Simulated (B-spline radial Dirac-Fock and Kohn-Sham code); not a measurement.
## X-ray lines that fill the 2p3/2 vacancy in Es²⁺

System: Es²⁺, 1s2 2s2 2p6 3s2 3p6 3d10 4s2 4p6 4d10 4f14 5s2 5p6 5d10 5f11 6s2 6p6.

These are calculated numbers from a radial B-spline solver; the model is independent-particle radiative and Coulomb Auger rates from relativistic LDA hole-state orbitals, with Dirac-Fock energies.

```csv
line,multipole,energy (eV),width (meV),share (%)
Lℓ,E1,13394.3,253,5.02
L3-M2,E2,13816.2,3.37,0.0669
L3-M3,E2,15113.5,3.10,0.0616
Lα2,E1,15763.8,379,7.53
Lα1,E1,16012.2,3330,66.1
Lβ6,E1,18494.2,65.6,1.30
Lβ15,E1,19349.7,78.2,1.55
Lβ2,E1,19412.8,724,14.4
L3-N6,E2,–,1.33,0.0265
L3-N7,E2,–,7.29,0.145
Lβ7,E1,19944.0,17.9,0.356
L3-O4,E1,20235.4,16.5,0.327
Lβ5,E1,20248.8,152,3.02
L3-P1,E1,20321.4,3.60,0.0714
```

The listed lines hold 99.9 % of the radiative rate. A dash stands for an energy that rests on an unreliable hole state. The radiative width is 5.04 eV in the length form and 5.11 eV in the velocity form; the two differ because the transition energies are not eigenvalue differences of the potential that gave the orbitals.
